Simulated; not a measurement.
Results at the PBE0-D4/def2-TZVP geometry: LUMO energy (PBE0/def2-TZVPP) 0.40 eV; HOMO energy (PBE/def2-TZVPP) -5.26 eV; HOMO–LUMO gap (PBE/def2-TZVPP) 4.73 eV.

Each molecule was computed in one conformer, which needn't be the lowest.

(1) Which molecule gave them?
A. `[OH][Zn][SiH3]`
B. `C=C1O[SiH2]C1N`
C. `C=C1O[Si]1(C)N`
D. `C=C(C)S[SiH3]`

Results:

(1) C. The others give `C=C(C)S[SiH3]`: -0.40, -5.85, 4.47; `C=C1O[SiH2]C1N`: -0.33, -5.39, 4.18; `[OH][Zn][SiH3]`: -0.84, -6.57, 5.00.

Wall-clock times of runs on species here: PBE0-D4/def2-TZVP vibrational analysis (2 runs), 2.5 to 3.8 min each. They ran on 2 to 4 threads of AMD EPYC 7R43 or Arm Neoverse V2. Shared hosts; development build.
